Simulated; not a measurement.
All-electron atom: the ytterbium ion Yb+ in [Xe] 4f14 6s1. Method: scalar-relativistic Kohn-Sham, PBE, spin-unpolarised, spherical densities, point nucleus; computed with a radial shooting solver on a logarithmic mesh with Libxc functionals.

Normalised radial functions P(r) = r R(r), r in bohr:

r,4f,6s
0.001333,0.0000,0.0202
0.001806,0.0000,0.0253
0.002467,0.0000,0.0313
0.003344,0.0000,0.0378
0.004532,0.0000,0.0442
0.006192,0.0000,0.0498
0.008391,0.0000,0.0522
0.01137,0.0001,0.0489
0.01554,0.0003,0.0362
0.02106,0.0008,0.0120
0.02877,0.0025,-0.0240
0.03899,0.0069,-0.0614
0.05284,0.0186,-0.0819
0.07218,0.0482,-0.0599
0.09783,0.1123,0.0122
0.1326,0.2372,0.0964
0.1811,0.4507,0.1080
0.2455,0.7286,-0.0043
0.3354,1.0053,-0.1505
0.4545,1.1457,-0.1371
0.616,1.0873,0.0688
0.8415,0.8706,0.2675
1.14,0.6113,0.2228
1.558,0.3761,-0.0771
2.112,0.2091,-0.4202
2.862,0.1038,-0.6002
3.91,0.0436,-0.5320
5.299,0.0148,-0.3087
7.181,0.0035,-0.1104
9.81,0.0005,-0.0199

4f: eigenvalue -9.743 eV, 0 radial nodes, <r> = 0.786 bohr, 90 % of the charge inside 1.38 bohr. 6s: eigenvalue -9.275 eV, 5 radial nodes at r = 0.0236, 0.0938, 0.243, 0.565, 1.46 bohr, <r> = 3.54 bohr, 90 % of the charge inside 5.19 bohr.

The run behind this needed 0.24 s of wall time on one thread (processor not recorded).
